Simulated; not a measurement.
Species: Fr3+. Configuration: [Hg] 6p4. Calculated with a radial shooting solver on a logarithmic mesh with Libxc functionals: Dirac Kohn-Sham, revPBE, spin-unpolarised, spherical densities, point nucleus; open shells fill j = l - 1/2 first.

Normalised radial functions P(r) = r R(r) (large component), r in bohr:

r,5p1/2,5d5/2,6s1/2
0.001905,0.0338,0.0001,0.0763
0.002561,0.0460,0.0002,0.0890
0.003443,0.0633,0.0003,0.1008
0.004629,0.0877,0.0008,0.1095
0.006223,0.1216,0.0018,0.1113
0.008434,0.1688,0.0042,0.1009
0.01134,0.2272,0.0092,0.0729
0.01524,0.2937,0.0196,0.0232
0.0205,0.3539,0.0403,-0.0464
0.02756,0.3782,0.0788,-0.1210
0.03705,0.3206,0.1439,-0.1677
0.05021,0.1305,0.2423,-0.1397
0.06751,-0.1731,0.3515,-0.0129
0.09076,-0.4637,0.4169,0.1619
0.122,-0.4927,0.3417,0.2382
0.1641,-0.0842,0.0545,0.0787
0.2206,0.5390,-0.3599,-0.2266
0.2989,0.7349,-0.6035,-0.3173
0.4019,0.0899,-0.3547,0.0295
0.5404,-0.8981,0.3156,0.4527
0.7265,-1.3496,0.9515,0.3726
0.9768,-1.0235,1.1178,-0.2485
1.324,-0.4405,0.8090,-0.8292
1.78,-0.1107,0.3934,-0.8728
2.393,-0.0145,0.1236,-0.5254
3.217,-0.0008,0.0225,-0.1838
4.325,0.0000,0.0020,-0.0349
5.815,0.0000,0.0001,-0.0030

5p1/2: eigenvalue -196.92 eV, 3 radial nodes at r = 0.0576, 0.171, 0.413 bohr, <r> = 0.789 bohr, 90 % of the charge inside 1.13 bohr. 5d5/2: eigenvalue -82.407 eV, 2 radial nodes at r = 0.171, 0.476 bohr, <r> = 1.04 bohr, 90 % of the charge inside 1.54 bohr. 6s1/2: eigenvalue -54.005 eV, 5 radial nodes at r = 0.0170, 0.0690, 0.178, 0.395, 0.881 bohr, <r> = 1.71 bohr, 90 % of the charge inside 2.43 bohr.

Time and hardware: the run behind this needed 0.18 s on one thread (processor not recorded).
